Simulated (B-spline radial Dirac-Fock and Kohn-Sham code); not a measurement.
## Form factor and incoherent scattering function of Sb³⁺

System: the Sb³⁺ ion, configuration [Kr] 4d9 5s2 5p1 (an excited configuration).

Input file task.json (cfg lists n, l and occupation; rrms is the nuclear radius in fm):

```json
{"items": [{
  "Z": 51,
  "q": 3,
  "cfg": [[1, 0, 2], [2, 0, 2], [2, 1, 6], [3, 0, 2], [3, 1, 6], [3, 2, 10], [4, 0, 2], [4, 1, 6], [4, 2, 9], [5, 0, 2], [5, 1, 1]],
  "A": 121,
  "rrms": 4.6802,
  "do": ["scatter"],
  "s": [0.0, 0.04, 0.05, 0.06, 0.08, 0.1, 0.12, 0.15, 0.19, 0.24, 0.3, 0.37, 0.46, 0.58, 0.72, 0.9, 1.12, 1.39, 1.73, 2.16, 2.69, 3.36, 4.18],
  "pz": [0, 0.1, 0.2, 0.3, 0.4, 0.5, 0.6, 0.8, 1.0, 1.2, 1.4, 1.6, 1.8, 2.0, 2.5, 3.0, 4.0, 5.0, 7.0, 10.0, 15.0, 20.0, 30.0, 40.0, 60.0, 100.0],
  "hv_scatter": [2000, 5000, 10000, 17479.3, 20000, 200000, 500000, 1000000]
}]}
```

Run with: `python xray_run.py task.json out`

These are calculated numbers from a radial atomic solver; the model is configuration-average Dirac-Fock orbitals. f₀ is the Fourier transform of the spherical electron density, S the Waller-Hartree incoherent function, and s = sin θ/λ.

```tsv
s (Å⁻¹)	f₀	S
0	48.000	0.000
0.04	47.608	0.469
0.05	47.392	0.720
0.06	47.133	1.015
0.08	46.495	1.712
0.1	45.718	2.510
0.12	44.828	3.362
0.15	43.341	4.659
0.19	41.200	6.312
0.24	38.472	8.201
0.3	35.334	10.279
0.37	31.993	12.542
0.46	28.253	15.219
0.58	24.257	18.441
0.72	20.894	21.819
0.9	17.964	25.427
1.12	15.297	28.674
1.39	12.410	31.599
1.73	9.366	34.474
2.16	6.899	37.272
2.69	5.441	39.782
3.36	4.470	41.987
4.18	3.467	43.785
```

f₀ starts at the number of electrons, 48, and has fallen to half at s ≈ 0.59 Å⁻¹. The sum of ⟨r²⟩ over the electrons is 33.76 bohr².
